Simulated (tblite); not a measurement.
Species: C3H2F3O (doublet state).
Cartesian coordinates in Å at the GFN2-xTB level; atoms count from 1:
```
atom  x, y, z in Å
C1    -1.6347   -0.0855    0.3563
C2    -0.7788   -0.9346   -0.1183
O3     0.4305   -0.9207   -0.7139
C4     1.2773    0.0676   -0.4182
F5     2.4323   -0.1437   -1.0301
F6     1.5275    0.1789    0.8922
F7     0.8345    1.2737   -0.8076
H8    -1.5434    0.9966    0.2536
H9    -2.5316   -0.4263    0.8426
```

Level: GFN2-xTB in tblite, geometry and Hessian alike; calculated harmonic values, unscaled, isolated species. Errors from tens to a few hundred cm⁻¹ against measured bands are possible. One conformer, not necessarily the lowest. Open shells enter through the occupations alone, without spin polarisation, and single modes of such species can be off by tens of per cent.

Harmonic wavenumbers (cm⁻¹): 50.4, 135.5, 161.4, 321.8, 382.3, 436.9, 510.7, 519.6, 558.1, 629.9, 827.5, 851.4, 946.1, 1031.1, 1081.1, 1106.4, 1140.7, 1340.0, 1767.3, 2892.5, 3114.7.

A = 5182, B = 2122, C = 2036 MHz; mass 111.006 u (most abundant isotopes); point group C1, symmetry number 1; spin multiplicity 2.

Q: Zero-point energy?

A: ½Σν̃ = 9903 cm⁻¹ = 28.31 kcal/mol.

Q: Entropy at 200 K, 1 bar (ideal gas, RRHO, classical rotation)?

A: Translation 38.07, rotation 25.87, vibration 10.40, spin (R ln 2) 1.38: S = 75.7 cal/(mol K).

Q: And Cp and H(200 K) − H(0)?

A: Cp = 19.96 cal/(mol K), of which vibrations give 12.02 (their classical limit is 21 R = 41.7); H(200 K) − H(0) = 2.74 kcal/mol without the zero-point energy, 1.15 from vibrations.

Q: How do the functions run with temperature in this model?

A: 
```csv
T (K),S (cal/(mol K)),Cp (cal/(mol K)),H − H(0) (kcal/mol),G − H(0) (kcal/mol),ln q(vib)
100,64.4,13.6,1.06,-5.37,0.94
300,85.0,25.8,5.04,-20.45,3.81
500,100.3,34.0,11.10,-39.03,6.75
800,117.8,40.3,22.37,-71.88,10.79
1000,127.1,42.7,30.69,-96.39,13.20
```

q(vib) and H(0) count from the zero-point level.

Q: What must be added to the electronic energy to get the Gibbs energy at 200 K and 1 bar?

A: ZPE + [H(200 K) − H(0)] − T·S = 28.31 + 2.74 − 15.14 = 15.91 kcal/mol.

Hindered rotation and anharmonicity are outside this model. Other conformers, if any are populated, would add a mixing term that is left out. The structure is chiral; the term R ln 2 for an equal mix with its mirror image is left out.

Time and hardware: the GFN2-xTB harmonic vibrations run behind this (9 atoms in its input) needed 0.16 s (wall time) on one thread of Arm Neoverse V1. The host was shared with other jobs.
